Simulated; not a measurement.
Two members of one family (Series Gevinyl3X), computed with an electronic-structure code in the gas phase. The two geometries come from different levels. Binding counts from free atoms in the multiplicity of their measured ground term, without zero-point energy. The structures are stationary points that may keep the symmetry of their start.

First: Ge(vinyl)3(tBu) (singlet, charge 0, PBE-D4/def2-SVP geometry).

```csv
atom,x (Å),y (Å),z (Å)
Ge1,0.076,-0.186,-0.512
C2,1.176,1.063,-1.548
C3,2.513,1.179,-1.426
H4,0.652,1.725,-2.263
H5,3.092,0.541,-0.735
H6,3.093,1.914,-2.012
C7,1.153,-1.714,0.076
C8,2.110,-2.294,-0.674
H9,0.942,-2.138,1.076
H10,2.367,-1.921,-1.681
H11,2.683,-3.171,-0.320
C12,-1.396,-0.822,-1.639
C13,-1.590,-2.117,-1.954
H14,-2.107,-0.070,-2.030
H15,-0.907,-2.907,-1.596
H16,-2.433,-2.448,-2.588
C17,-0.676,0.767,1.091
C18,-1.473,1.989,0.606
C19,0.495,1.214,1.978
C20,-1.594,-0.201,1.851
H21,-1.897,2.544,1.473
H22,-0.835,2.698,0.040
H23,-2.323,1.699,-0.045
H24,1.185,1.894,1.436
H25,1.092,0.354,2.345
H26,0.120,1.762,2.873
H27,-1.047,-1.092,2.223
H28,-2.429,-0.563,1.216
H29,-2.040,0.302,2.739
```

```json
{"level": "LDA (SPW92)/def2-TZVP", "HOMO (eV)": "-6.05", "LUMO (eV)": "-1.70", "gap (eV)": "4.34", "binding per atom (eV)": "4.78"}
{"level": "PBE-D4/def2-SVP", "HOMO (eV)": "-5.83", "LUMO (eV)": "-1.27", "gap (eV)": "4.56", "binding per atom (eV)": "4.34"}
{"level": "PBE-D4/def2-TZVP", "HOMO (eV)": "-5.91", "LUMO (eV)": "-1.45", "gap (eV)": "4.46", "binding per atom (eV)": "4.30"}
{"level": "r2SCAN-D4/def2-TZVP", "HOMO (eV)": "-6.10", "LUMO (eV)": "-1.27", "gap (eV)": "4.83", "binding per atom (eV)": "4.22"}
{"level": "PBE0-D4/def2-TZVP", "HOMO (eV)": "-6.99", "LUMO (eV)": "-0.47", "gap (eV)": "6.52", "binding per atom (eV)": "4.24"}
```

Second: Ge(vinyl)3(NEt2) (singlet, charge 0, PBE0-D4/def2-SVP geometry).

```xyz
31

Ge   -0.675   -0.289    0.210
C    -2.136    0.303   -0.923
C    -2.974   -0.541   -1.532
H    -2.278    1.384   -1.051
H    -2.867   -1.628   -1.430
H    -3.804   -0.192   -2.158
C    -0.366   -2.191   -0.100
C    -0.750   -3.143    0.756
H     0.160   -2.487   -1.017
H    -1.276   -2.901    1.687
H    -0.559   -4.207    0.573
C    -1.095   -0.023    2.086
C    -2.323    0.299    2.507
H    -0.308   -0.178    2.834
H    -3.151    0.454    1.804
H    -2.560    0.422    3.569
N     0.790    0.733   -0.224
C     1.156    0.871   -1.620
C     1.215    2.319   -2.089
C     1.846    0.956    0.740
C     2.791   -0.225    0.945
H     0.416    0.332   -2.238
H     2.126    0.376   -1.833
H     0.235    2.803   -1.967
H     1.948    2.900   -1.508
H     1.507    2.382   -3.149
H     2.429    1.844    0.434
H     1.394    1.234    1.707
H     2.247   -1.103    1.329
H     3.272   -0.524   -0.001
H     3.590    0.021    1.662
```

Estimate the same table for the second.


| level | HOMO (eV) | LUMO (eV) | gap (eV) | binding per atom (eV) |
| --- | --- | --- | --- | --- |
| LDA (SPW92)/def2-TZVP | -4.68 | -1.66 | 3.03 | 4.76 |
| PBE-D4/def2-SVP | -4.42 | -1.20 | 3.22 | 4.30 |
| PBE-D4/def2-TZVP | -4.55 | -1.40 | 3.15 | 4.27 |
| r2SCAN-D4/def2-TZVP | -4.77 | -1.19 | 3.57 | 4.18 |
| PBE0-D4/def2-TZVP | -5.82 | -0.39 | 5.44 | 4.20 |

Time and hardware: 18 timed runs behind this (inputs of 29 to 31 atoms) took 1.9 s to 2.6 min of wall time each (median 7.5 s), on 4 threads of AMD EPYC 9R45 or Intel Xeon at 2.6 GHz. For example: PBE-D4/def2-SVP single point (8 runs, 29 to 31 atoms), 1.9 to 27 s each; PBE-D4/def2-TZVP single point (2 runs, 29 to 31 atoms), 3.9 to 9 s each; r2SCAN-D4/def2-TZVP single point (2 runs, 29 to 31 atoms), 6.5 to 20 s each; PBE0-D4/def2-TZVP single point (2 runs, 29 to 31 atoms), 15 to 22 s each; PBE-D4/def2-SVP relaxation (29 atoms), 20 s; PBE0-D4/def2-SVP relaxation (31 atoms), 2.6 min. Launch command: `dft run in.yaml --threads 4 --pin off --events-out ev --progress --plain --max-ram 6963MiB`. Each time covers all that its run computed. The hosts were shared, and the program was a development build.
